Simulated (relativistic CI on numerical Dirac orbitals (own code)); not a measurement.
# Slater and spin-orbit integrals, Ts LXIX

These numbers are calculated, not measured: Dirac-Coulomb-Breit CI, separate exchange-only KLI orbitals for each configuration, a model potential for QED, unscaled Slater integrals (own radial code, finite nucleus).

Slater integrals F^k, G^k are unscaled and averaged over j, outside the closed core [Ar] 3d10; ζ comes from projecting the Hamiltonian with its Breit term on Σ l·s of the shell.

- 4s2 4p6 4d10 4f3: F^2(4f,4f) = 510840, F^4(4f,4f) = 336360, F^6(4f,4f) = 247120, ζ(4f) = 131380 cm⁻¹; <r>(4f) = 0.2101, <r^2>(4f) = 0.04988 (bohr units).
- 4s2 4p6 4d9 4f4: ζ(4d) = 581350, F^2(4f,4f) = 510260, F^4(4f,4f) = 335950, F^6(4f,4f) = 246820, F^2(4d,4f) = 437500, F^4(4d,4f) = 282920, G^1(4d,4f) = 421930, G^3(4d,4f) = 298210, G^5(4d,4f) = 221320, ζ(4f) = 130750 cm⁻¹; <r>(4d) = 0.2293, <r^2>(4d) = 0.06035, <r>(4f) = 0.2103, <r^2>(4f) = 0.04998 (bohr units).
- 4s2 4p6 4d10 4f2 5s: F^2(4f,4f) = 513030, F^4(4f,4f) = 337880, F^6(4f,4f) = 248270, ζ(4f) = 132750, G^3(4f,5s) = 73143 cm⁻¹; <r>(4f) = 0.2093, <r^2>(4f) = 0.0495, <r>(5s) = 0.3568, <r^2>(5s) = 0.1428 (bohr units).

Averages of the first 10 configurations, taken without configuration mixing, which lowers the lowest level and can move excited configurations by several eV; other configurations of the list can lie among them:

| Configuration | Parity | States | Average energy above the lowest level (eV) |
| --- | --- | --- | --- |
| 4s2 4p6 4d10 4f3 | odd | 364 | 110.5 |
| 4s2 4p6 4d9 4f4 | even | 10010 | 661.3 |
| 4s2 4p6 4d10 4f2 5s | even | 182 | 900.4 |
| 4s2 4p5 4d10 4f4 | odd | 6006 | 1535.6 |
| 4s2 4p6 4d10 4f 5s2 | odd | 14 | 1710.9 |
| 4s2 4p6 4d10 4f2 5p | odd | 546 | 1332.7 |
| 4s2 4p6 4d9 4f3 5s | odd | 7280 | 1445.3 |
| 4s 4p6 4d10 4f4 | even | 2002 | 2535.9 |
| 4s2 4p6 4d10 4f 5s 5p | even | 168 | 2138.3 |
| 4s2 4p6 4d9 4f2 5s2 | even | 910 | 2249.9 |

Run time: the run behind this took 3.9 s of wall time on one thread (processor not recorded).
